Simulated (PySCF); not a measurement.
CH₃, charge +1, singlet, at a GFN2-xTB geometry (a state made from the parent by changing its charge); BLYP/pcseg-1 run with PySCF.

Input for PySCF:
```python
from pyscf import gto, scf, dft

mol = gto.M(
    atom='''
C     0.00000000    0.00000000    0.00000000
H     1.08014530   -0.22160089    0.00160170
H    -0.73197963   -0.82463006   -0.00380554
H    -0.34816567    1.04623095    0.00220384
''',
    basis='pcseg-1',
    charge=1,
    verbose=4,
)

mf = dft.RKS(mol)
mf.xc = 'blyp'
mf.kernel()
mf.analyze()
```

Q: Predict the main parts of the log of this PySCF run.

A: 
```
PySCF version 2.14.0

[INPUT] verbose = 4
[INPUT] num. atoms = 4
[INPUT] num. electrons = 8
[INPUT] charge = 1
[INPUT] spin (= nelec alpha-beta = 2S) = 0
[INPUT] symmetry False subgroup None
[INPUT] Mole.unit = angstrom
[INPUT] Symbol           X                Y                Z      unit          X                Y                Z       unit  Magmom
[INPUT]  1 C      0.000000000000   0.000000000000   0.000000000000 AA    0.000000000000   0.000000000000   0.000000000000 Bohr   0.0
[INPUT]  2 H      1.080145300000  -0.221600890000   0.001601700000 AA    2.041178791736  -0.418764991060   0.003026774334 Bohr   0.0
[INPUT]  3 H     -0.731979630000  -0.824630060000  -0.003805540000 AA   -1.383241029460  -1.558324967484  -0.007191428356 Bohr   0.0
[INPUT]  4 H     -0.348165670000   1.046230950000   0.002203840000 AA   -0.657937762276   1.977089958544   0.004164654022 Bohr   0.0

nuclear repulsion = 9.46974120628071
number of shells = 9
number of NR pGTOs = 46
number of NR cGTOs = 29
basis = pcseg-1
ecp = {}

******** <class 'pyscf.dft.rks.RKS'> ********
method = RKS
initial guess = minao
damping factor = 0
level_shift factor = 0
DIIS = <class 'pyscf.scf.diis.CDIIS'>
diis_start_cycle = 1
diis_space = 8
diis_damp = 0
SCF conv_tol = 1e-09
SCF conv_tol_grad = None
SCF max_cycles = 50
direct_scf = True
direct_scf_tol = 1e-13
XC library pyscf.dft.libxc version 7.1.2
    S. Lehtola, C. Steigemann, M. J. T. Oliveira, and M. A. L. Marques,  SoftwareX 7, 1–5 (2018)
XC functionals = blyp
    A. D. Becke,  Phys. Rev. A 38, 3098 (1988)
    C. Lee, W. Yang, and R. G. Parr,  Phys. Rev. B 37, 785 (1988)
    B. Miehlich, A. Savin, H. Stoll, and H. Preuss,  Chem. Phys. Lett. 157, 200 (1989)
radial grids:
    Treutler-Ahlrichs [JCP 102, 346 (1995); DOI:10.1063/1.469408] (M4) radial grids

becke partition: Becke, JCP 88, 2547 (1988); DOI:10.1063/1.454033
pruning grids: <function nwchem_prune>
grids dens level: 3
symmetrized grids: False
atomic radii adjust function: <function treutler_atomic_radii_adjust>
small_rho_cutoff = 0
Set gradient conv threshold to 3.16228e-05
Initial guess from minao.
tot grids = 43544
init E= -39.6212767348384
  HOMO = -0.422006315285906  LUMO = -0.203939882121994  gap/eV = 5.93389
cycle= 1 E= -39.4283287383263  delta_E= 0.193  |g|= 0.218  |ddm|= 1.54
  HOMO = -0.778414786781836  LUMO = -0.58434684552642  gap/eV = 5.28086
cycle= 2 E= -39.427679668488  delta_E= 0.000649  |g|= 0.24  |ddm|= 0.42
  HOMO = -0.732958581331148  LUMO = -0.528086990388513  gap/eV = 5.57484
cycle= 3 E= -39.4438536868514  delta_E= -0.0162  |g|= 0.00547  |ddm|= 0.194
  HOMO = -0.729265164113673  LUMO = -0.524950205965842  gap/eV = 5.55969
cycle= 4 E= -39.4438639776142  delta_E= -1.03e-05  |g|= 0.000234  |ddm|= 0.00563
  HOMO = -0.729412355327382  LUMO = -0.525018854531137  gap/eV = 5.56183
cycle= 5 E= -39.4438640006159  delta_E= -2.3e-08  |g|= 2.06e-05  |ddm|= 0.000373
  HOMO = -0.729406874829259  LUMO = -0.525018240270663  gap/eV = 5.56170
cycle= 6 E= -39.4438640007382  delta_E= -1.22e-10  |g|= 4.94e-07  |ddm|= 2.35e-05
  HOMO = -0.729406677880979  LUMO = -0.525017967642956  gap/eV = 5.56170
Extra cycle  E= -39.4438640007382  delta_E=    0  |g|= 5.29e-07  |ddm|= 8.43e-07
converged SCF energy = -39.4438640007382
**** SCF Summaries ****
Total Energy =                         -39.443864000738174
Nuclear Repulsion Energy =               9.469741206280712
One-electron Energy =                  -67.778532979159905
Two-electron Energy =                   18.864927772141012
Two-electron Coulomb Energy =           24.990793830298141
DFT Exchange-Correlation Energy =       -6.125866058157129
HOMO-LUMO gap [eV] =                     5.561700092416762
**** MO energy ****
MO #1   energy= -10.3824965627873  occ= 2
MO #2   energy= -0.973419645082656 occ= 2
MO #3   energy= -0.729406835842165 occ= 2
MO #4   energy= -0.729406677880979 occ= 2
MO #5   energy= -0.525017967642956 occ= 0
MO #6   energy= -0.223928515219154 occ= 0
MO #7   energy= -0.164845110813687 occ= 0
MO #8   energy= -0.164845007485177 occ= 0
MO #9   energy= 0.072614944057333  occ= 0
MO #10  energy= 0.0726156940542266 occ= 0
MO #11  energy= 0.0880908456547189 occ= 0
MO #12  energy= 0.126224395429731  occ= 0
 ** Mulliken pop on meta-lowdin orthogonal AOs  **
 ** Mulliken pop  **
pop of  0 C 1s            1.99987
pop of  0 C 2s            1.21537
pop of  0 C 3s            0.00573
pop of  0 C 2px           1.21899
pop of  0 C 2py           1.21899
pop of  0 C 2pz           0.00001
pop of  0 C 3px           0.01266
pop of  0 C 3py           0.01266
pop of  0 C 3pz           0.00000
pop of  0 C 3dxy          0.00220
pop of  0 C 3dyz          0.00000
pop of  0 C 3dz^2         0.00142
pop of  0 C 3dxz          0.00000
pop of  0 C 3dx2-y2       0.00220
pop of  1 H 1s            0.74567
pop of  1 H 2s            0.02238
pop of  1 H 2px           0.00183
pop of  1 H 2py           0.00008
pop of  1 H 2pz           0.00000
pop of  2 H 1s            0.74567
pop of  2 H 2s            0.02238
pop of  2 H 2px           0.00085
pop of  2 H 2py           0.00107
pop of  2 H 2pz           0.00000
pop of  3 H 1s            0.74567
pop of  3 H 2s            0.02238
pop of  3 H 2px           0.00020
pop of  3 H 2py           0.00172
pop of  3 H 2pz           0.00000
 ** Mulliken atomic charges  **
charge of    0C =      0.30990
charge of    1H =      0.23003
charge of    2H =      0.23003
charge of    3H =      0.23003

WARN: System has nonzero charge 1; the dipole moment is origin-dependent.
Location of origin: [0. 0. 0.]

Dipole moment(X, Y, Z, Debye):  0.00000, -0.00000,  0.00000
```
